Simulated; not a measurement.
At+, 84 electrons, occupied as [Hg] 6p4. All-electron calculation, scalar-relativistic Kohn-Sham, r2SCAN, spin-polarised, spherical densities, finite nucleus; open shells are filled with parallel spins first (spin-orbit coupling, left out, can overturn this in heavy ions); meta-GGA in the generalised Kohn-Sham scheme; Fermi nuclear charge, rms radius 5.5391 fm. Program: a radial shooting solver on a logarithmic mesh with Libxc functionals.

Unscreened Slater integrals over Kohn-Sham orbitals (cm^-1). They are taken over the spin-up orbitals.

integral,value
"F0(6p,6p)",80679
"F2(6p,6p)",43932
"F0(6p,6s)",88933
"G1(6p,6s)",55250
"F0(6p,5d)",99396
"F2(6p,5d)",31152
"G1(6p,5d)",10900
"G3(6p,5d)",9594.8
"F0(6s,6s)",101690
"F0(6s,5d)",120770
"G2(6s,5d)",22962
"F0(5d,5d)",176160
"F2(5d,5d)",92630
"F4(5d,5d)",62289

Derived for the open shells (J is the average intra-shell exchange parameter used in DFT+U). 6p: J = F2/5 = 8786 cm^-1.

Timing: the run behind this took 0.38 s on one thread of Arm Neoverse N1. The host was shared with other jobs, which can slow a run.
